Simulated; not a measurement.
All-electron atom: Md76+ in [Ar] 3d7.

Calculated with a radial shooting solver on a logarithmic mesh with Libxc functionals: scalar-relativistic Kohn-Sham, r2SCAN, spin-polarised, spherical densities, finite nucleus; open shells are filled with parallel spins first (spin-orbit coupling, left out, can overturn this in heavy ions); meta-GGA in the generalised Kohn-Sham scheme; Fermi nuclear charge, rms radius 5.89 fm (estimated from 0.836 A^(1/3) + 0.57 fm).

Energy parts (eV):
total: -798323.22
kinetic: 1014238.63
electron-nucleus: -1898161.05
Hartree: 94678.70
exchange-correlation: -9079.50

Orbitals (lengths in bohr, moments of r in powers of bohr; r(max) is where P^2 peaks):
orbital  occ.  eigenvalue (eV)    r(max)
1s up       1        -152288.0  0.006773
1s down     1        -152288.0  0.006773
2s up       1        -34236.82   0.04146
2s down     1        -34212.23   0.04144
2p up       3        -28549.26   0.03650
2p down     3        -28527.28   0.03647
3s up       1        -12759.12    0.1164
3s down     1        -12728.52    0.1165
3p up       3        -11167.87    0.1207
3p down     3        -11138.71    0.1208
3d up       5        -10086.93   0.09827
3d down     2        -10049.08   0.09840
4s up       0        -6458.391    0.2408
4s down     0        -6443.572    0.2411
4p up       0        -5845.748    0.2548
4p down     0        -5831.896    0.2552

The highest occupied level is 3d down at -10049.1 eV. Summed over all electrons, <r^2> = 0.2852 bohr^2, which gives a Langevin (diamagnetic) susceptibility term of -0.226 x 10^-6 cm^3/mol. The density falls to 0.001 e/bohr^3 at r = 0.45 bohr. Spin moment in Bohr magnetons: 3. For comparison, the ionisation energy in NIST's Atomic Spectra Database is 10020 eV (theoretical). In exact Kohn-Sham theory the highest level is minus the ionisation energy, but local and semilocal functionals leave it too shallow, through self-interaction and a potential that decays too fast; potentials with the right tail come closer. The electron density at the nucleus is 1.482e+07 e/bohr^3 (large components only).

The calculation behind this took 0.18 s of wall time on one thread (processor not recorded).
